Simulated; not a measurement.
Born–Oppenheimer molecular dynamics of C2H5AlFNO (11 atoms, charge 0, multiplicity 1). It starts from a relaxed structure.

Method: RKS PBE0-D4/6-31G.

```json
{
  "ensemble": "NVE (velocity Verlet)",
  "time step": "0.5 fs",
  "steps asked": "184",
  "starting velocities drawn for": "1000 K",
  "masses": "H 3.016 u",
  "seed": "99199"
}
```

Frames 0.5 fs apart, positions in Å, forces in eV/Å.

Velocities at 80.0 fs (Å/ps):

```
C 1.33 4.05 -3.98
N -4.88 -6.89 4.51
C -8.81 -1.31 4.93
F 10.18 -5.89 2.65
Al -6.21 5.28 -1.73
O 6.22 -1.81 0.02
H 5.08 12.87 -20.44
H -4.62 -2.67 10.31
H 9.65 -3.53 -4.09
H -8.85 3.75 -6.57
H 9.63 10.13 -5.24
```

```xyz
11
Properties=species:S:1:pos:R:3:forces:R:3 time_fs=80.0 energy_less_start_eV=0.547 T=532
C -0.356 -1.954 1.000 2.73 1.84 -1.99
N -0.507 -0.582 0.307 -2.09 -2.50 2.49
C 0.479 -0.026 -0.161 1.54 1.79 -2.43
F 1.711 -0.725 -0.393 0.46 -0.16 0.45
Al 0.434 1.662 -1.225 0.22 -0.69 0.52
O -0.515 2.967 -0.736 -0.23 0.38 0.14
H -0.842 -1.855 1.906 -1.51 -0.01 1.95
H 0.767 -2.024 1.248 -1.69 -0.82 -0.69
H -0.799 -2.716 0.358 0.39 -0.14 0.18
H 1.356 1.623 -2.474 0.19 0.28 -0.54
H -1.096 3.287 -0.047 -0.03 0.02 -0.08
11
Properties=species:S:1:pos:R:3:forces:R:3 time_fs=80.5 energy_less_start_eV=0.547 T=532
C -0.355 -1.952 0.998 2.79 1.69 -2.17
N -0.510 -0.586 0.309 -1.95 -2.40 2.36
C 0.474 -0.026 -0.159 1.65 1.76 -2.47
F 1.716 -0.728 -0.392 0.26 -0.05 0.48
Al 0.431 1.664 -1.226 0.34 -0.87 0.47
O -0.512 2.966 -0.736 -0.30 0.49 0.18
H -0.840 -1.848 1.896 -1.68 -0.03 2.23
H 0.764 -2.026 1.253 -1.62 -0.78 -0.72
H -0.794 -2.718 0.356 0.39 -0.11 0.21
H 1.351 1.625 -2.478 0.17 0.28 -0.52
H -1.091 3.292 -0.049 -0.05 0.04 -0.06
11
Properties=species:S:1:pos:R:3:forces:R:3 time_fs=81.0 energy_less_start_eV=0.536 T=541
C -0.354 -1.949 0.996 2.73 1.52 -2.22
N -0.512 -0.590 0.312 -1.72 -2.24 2.18
C 0.470 -0.026 -0.157 1.67 1.66 -2.45
F 1.721 -0.731 -0.390 0.06 0.06 0.50
Al 0.428 1.667 -1.226 0.47 -1.04 0.41
O -0.509 2.965 -0.736 -0.38 0.59 0.22
H -0.840 -1.842 1.889 -1.79 -0.07 2.40
H 0.759 -2.028 1.257 -1.52 -0.75 -0.74
H -0.789 -2.720 0.354 0.39 -0.08 0.24
H 1.347 1.627 -2.482 0.16 0.27 -0.49
H -1.086 3.298 -0.052 -0.07 0.07 -0.04
11
Properties=species:S:1:pos:R:3:forces:R:3 time_fs=81.5 energy_less_start_eV=0.515 T=559
C -0.352 -1.946 0.993 2.57 1.35 -2.15
N -0.516 -0.595 0.315 -1.41 -2.00 1.93
C 0.467 -0.026 -0.156 1.61 1.51 -2.39
F 1.726 -0.734 -0.389 -0.13 0.16 0.53
Al 0.425 1.669 -1.227 0.59 -1.20 0.35
O -0.506 2.965 -0.736 -0.45 0.70 0.25
H -0.841 -1.835 1.883 -1.82 -0.12 2.43
H 0.754 -2.031 1.261 -1.37 -0.71 -0.75
H -0.783 -2.722 0.352 0.38 -0.04 0.26
H 1.343 1.629 -2.486 0.14 0.26 -0.46
H -1.081 3.303 -0.055 -0.10 0.09 -0.01
11
Properties=species:S:1:pos:R:3:forces:R:3 time_fs=82.0 energy_less_start_eV=0.485 T=584
C -0.349 -1.943 0.989 2.29 1.17 -1.94
N -0.519 -0.599 0.319 -1.05 -1.70 1.64
C 0.464 -0.026 -0.155 1.47 1.32 -2.28
F 1.731 -0.737 -0.387 -0.31 0.26 0.54
Al 0.422 1.672 -1.228 0.71 -1.35 0.27
O -0.503 2.964 -0.736 -0.52 0.80 0.29
H -0.843 -1.829 1.879 -1.77 -0.19 2.34
H 0.747 -2.035 1.264 -1.19 -0.67 -0.74
H -0.777 -2.724 0.351 0.37 0.00 0.28
H 1.339 1.632 -2.491 0.11 0.26 -0.42
H -1.077 3.308 -0.058 -0.13 0.12 0.01
11
Properties=species:S:1:pos:R:3:forces:R:3 time_fs=82.5 energy_less_start_eV=0.452 T=613
C -0.346 -1.940 0.985 1.91 0.99 -1.60
N -0.523 -0.605 0.323 -0.63 -1.34 1.31
C 0.461 -0.025 -0.155 1.28 1.08 -2.13
F 1.736 -0.740 -0.386 -0.48 0.36 0.56
Al 0.419 1.674 -1.228 0.83 -1.49 0.19
O -0.500 2.964 -0.735 -0.58 0.89 0.32
H -0.847 -1.823 1.877 -1.66 -0.28 2.14
H 0.740 -2.039 1.267 -0.96 -0.63 -0.72
H -0.771 -2.726 0.350 0.35 0.03 0.30
H 1.335 1.635 -2.496 0.09 0.25 -0.38
H -1.072 3.313 -0.060 -0.15 0.14 0.04
11
Properties=species:S:1:pos:R:3:forces:R:3 time_fs=83.0 energy_less_start_eV=0.419 T=640
C -0.343 -1.936 0.981 1.43 0.81 -1.18
N -0.527 -0.610 0.327 -0.19 -0.93 0.94
C 0.458 -0.024 -0.155 1.06 0.81 -1.96
F 1.741 -0.742 -0.384 -0.65 0.45 0.57
Al 0.416 1.676 -1.229 0.95 -1.62 0.10
O -0.498 2.963 -0.735 -0.65 0.98 0.35
H -0.852 -1.817 1.877 -1.48 -0.38 1.84
H 0.731 -2.043 1.268 -0.70 -0.59 -0.69
H -0.765 -2.728 0.349 0.33 0.06 0.31
H 1.331 1.638 -2.501 0.06 0.24 -0.34
H -1.068 3.319 -0.063 -0.18 0.16 0.06
11
Properties=species:S:1:pos:R:3:forces:R:3 time_fs=83.5 energy_less_start_eV=0.395 T=661
C -0.339 -1.933 0.977 0.89 0.61 -0.68
N -0.530 -0.615 0.331 0.27 -0.48 0.55
C 0.456 -0.023 -0.155 0.81 0.53 -1.76
F 1.746 -0.745 -0.382 -0.80 0.54 0.58
Al 0.413 1.678 -1.230 1.06 -1.74 0.01
O -0.495 2.963 -0.735 -0.70 1.07 0.39
H -0.858 -1.812 1.878 -1.26 -0.49 1.47
H 0.723 -2.048 1.270 -0.40 -0.55 -0.64
H -0.758 -2.730 0.348 0.31 0.09 0.31
H 1.328 1.641 -2.507 0.03 0.24 -0.29
H -1.064 3.324 -0.066 -0.20 0.19 0.08
11
Properties=species:S:1:pos:R:3:forces:R:3 time_fs=84.0 energy_less_start_eV=0.383 T=671
C -0.335 -1.929 0.972 0.29 0.40 -0.16
N -0.534 -0.621 0.336 0.72 -0.01 0.14
C 0.453 -0.021 -0.156 0.55 0.23 -1.56
F 1.751 -0.748 -0.380 -0.95 0.63 0.58
Al 0.411 1.680 -1.231 1.16 -1.85 -0.09
O -0.492 2.963 -0.735 -0.76 1.15 0.42
H -0.865 -1.806 1.881 -1.01 -0.60 1.08
H 0.713 -2.054 1.271 -0.08 -0.51 -0.58
H -0.751 -2.732 0.348 0.28 0.12 0.31
H 1.324 1.644 -2.513 0.00 0.23 -0.25
H -1.060 3.330 -0.068 -0.22 0.21 0.10
11
Properties=species:S:1:pos:R:3:forces:R:3 time_fs=84.5 energy_less_start_eV=0.387 T=668
C -0.331 -1.925 0.967 -0.32 0.18 0.37
N -0.538 -0.626 0.340 1.16 0.48 -0.26
C 0.451 -0.020 -0.158 0.30 -0.06 -1.35
F 1.756 -0.750 -0.379 -1.09 0.71 0.58
Al 0.408 1.681 -1.231 1.25 -1.94 -0.18
O -0.490 2.963 -0.734 -0.81 1.22 0.45
H -0.873 -1.802 1.884 -0.75 -0.70 0.68
H 0.704 -2.059 1.271 0.26 -0.48 -0.50
H -0.744 -2.734 0.347 0.24 0.14 0.30
H 1.320 1.648 -2.519 -0.03 0.22 -0.20
H -1.056 3.336 -0.071 -0.23 0.23 0.12
11
Properties=species:S:1:pos:R:3:forces:R:3 time_fs=85.0 energy_less_start_eV=0.408 T=650
C -0.327 -1.921 0.963 -0.92 -0.06 0.87
N -0.541 -0.632 0.344 1.56 0.98 -0.67
C 0.449 -0.019 -0.159 0.07 -0.34 -1.14
F 1.760 -0.753 -0.377 -1.22 0.79 0.58
Al 0.406 1.683 -1.232 1.34 -2.02 -0.27
O -0.488 2.963 -0.734 -0.85 1.28 0.48
H -0.882 -1.798 1.888 -0.49 -0.80 0.30
H 0.695 -2.066 1.271 0.61 -0.44 -0.41
H -0.736 -2.735 0.347 0.20 0.16 0.29
H 1.316 1.652 -2.525 -0.05 0.21 -0.15
H -1.052 3.342 -0.073 -0.25 0.24 0.13
11
Properties=species:S:1:pos:R:3:forces:R:3 time_fs=85.5 energy_less_start_eV=0.445 T=618
C -0.324 -1.917 0.958 -1.49 -0.31 1.35
N -0.545 -0.637 0.348 1.92 1.47 -1.06
C 0.447 -0.018 -0.161 -0.15 -0.61 -0.94
F 1.765 -0.755 -0.374 -1.34 0.86 0.58
Al 0.403 1.684 -1.233 1.41 -2.08 -0.35
O -0.485 2.964 -0.733 -0.89 1.34 0.50
H -0.891 -1.794 1.892 -0.24 -0.89 -0.06
H 0.686 -2.072 1.271 0.94 -0.41 -0.32
H -0.729 -2.737 0.348 0.16 0.18 0.27
H 1.313 1.656 -2.531 -0.08 0.20 -0.10
H -1.048 3.348 -0.075 -0.26 0.25 0.14
```

Of the whole run (92 fs, mean temperature of the second half 516 K): The conserved energy stayed within 0.23 meV per atom of its start (net change 0.15 meV per atom), so the integration is sound. The temperature averaged 0.52 of the 1000 K drawn at the start: a run that starts near a minimum puts about half its kinetic energy into the potential. A run of 0.092 ps of so small a system gives no equilibrium averages. Limits of this set-up: no polarisation functions.

Run time: 15 min on 1 thread of Arm Neoverse N1, on a shared host, peak memory 0.13 GiB.
